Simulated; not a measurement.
One change: `C[O][In]([OH])[F]` becomes `[OH][In]([F])[O][SiH3]`.

PBE0-D4/def2-TZVP geometries, multiplicity 1. Each molecule was computed in one conformer, which needn't be the lowest.

Elements past krypton have def2 core potentials.

```tsv
property	`C[O][In]([OH])[F]`
HOMO energy (ωB97M-V/def2-TZVPP) / eV	-10.59
HOMO–LUMO gap (B3LYP/def2-TZVPP) / eV	5.30
HOMO energy (B3LYP/def2-TZVPP) / eV	-7.96
size of the dipole moment (B3LYP/def2-TZVPP) / D	1.97
LUMO energy (ωB97M-V/def2-TZVPP) / eV	-0.36
HOMO–LUMO gap (PBE0/def2-TZVPP) / eV	5.89
```

Question: What does the change do to each property? (Best estimate.)

Answer: The calculation gave: 
| property | `[OH][In]([F])[O][SiH3]` | shift |
| --- | --- | --- |
| HOMO energy (ωB97M-V/def2-TZVPP) / eV | -11.06 | -0.47 |
| HOMO–LUMO gap (B3LYP/def2-TZVPP) / eV | 5.64 | 0.34 |
| HOMO energy (B3LYP/def2-TZVPP) / eV | -8.55 | -0.59 |
| size of the dipole moment (B3LYP/def2-TZVPP) / D | 1.12 | -0.85 |
| LUMO energy (ωB97M-V/def2-TZVPP) / eV | -0.63 | -0.27 |
| HOMO–LUMO gap (PBE0/def2-TZVPP) / eV | 6.21 | 0.32 |

With PBE0 the HOMO falls by 0.57 eV and the LUMO falls by 0.25 eV, so the gap widens by about 0.32 eV. PBE moves the HOMO by -0.68 eV and ωB97M-V by -0.47 eV. Dipoles are sizes alone; their direction can turn.

B3LYP here is the variant with VWN-RPA as its local correlation; programs differ in this.

Wall-clock times of runs on species here (9 atoms): PBE0-D4/def2-TZVPP single point (2 runs), 2.9 to 3.7 s each; B97M-V/def2-TZVPP single point (2 runs), 9.5 to 11 s each; wB97M-V/def2-TZVPP single point (2 runs), 11 to 13 s each; PBE0-D4/def2-TZVP relaxation (2 runs), 34 to 70 s each; PBE0-D4/def2-TZVP vibrational analysis (2 runs), 2.3 to 2.5 min each. They ran on 4 threads of Arm Neoverse V1. The hosts were shared, and the program was a development build.
